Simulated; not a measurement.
Reaction (redistribution): `[SiH3]S[SiH2]S[SiH3]` + `C#C[SiH2]S` → `C#C[SiH2]S[SiH3]` + `[SiH3]S[SiH2]S`

Gas-phase electronic energies from the program, PBE0-D4/def2-TZVP geometries. CCSD(T)/CBS adds triple-zeta CCSD(T) − MP2 to the extrapolated MP2 energy (def2 sets, frozen cores). DFT in def2-TZVPP. Each species was taken in one conformer, which may not be the lowest.

| level | ΔE (kJ/mol) |
| --- | --- |
| r2SCAN-D4 | 3.3 |
| PBE0-D4 | 5.0 |
| ωB97X-V | 4.4 |
| ωB97M-V | 4.9 |
| HF/def2-TZVPP | 2.2 |
| CCSD(T)/def2-TZVPP | 4.1 |
| HF/def2-QZVPP | 1.7 |
| SCS-MP2/def2-QZVPP | 4.1 |

Question: What does CCSD(T)/CBS give? (Best estimate.)

Answer: the program gave: +4.6 kJ/mol. The listed levels differ from it by -1.3, 0.4, -0.2, 0.3, -2.4, -0.5, -2.9, -0.5 kJ/mol.

Largest T1 diagnostic among the species: 0.012.

The D4 term adds +4.3 kJ/mol with B3LYP and +2.4 kJ/mol with PBE0; it sums over pairs of atoms, weighted by their polarisabilities, and B3LYP, whose exchange is more repulsive, gets the larger term.

B3LYP here is the variant with VWN-RPA as its local correlation; programs differ in this.

CCSD(T)/CBS has its own doubt, a few kJ/mol and more with outer-core shells, so smaller differences from it don't rank the levels.

Wall-clock times of runs on species here (8 to 13 atoms): PBE0-D4/def2-TZVPP single point (4 runs), 2.4 to 3.8 s each on 2 to 4 threads, plus one NVIDIA H100 GPU for one of the runs; PBE0-D4/def2-TZVP vibrational analysis, 2 min on 2 threads. They ran on various AMD EPYC, Arm Neoverse and Intel Xeon processors. The hosts and some GPUs were shared, so the times are rough. The program was a development build.
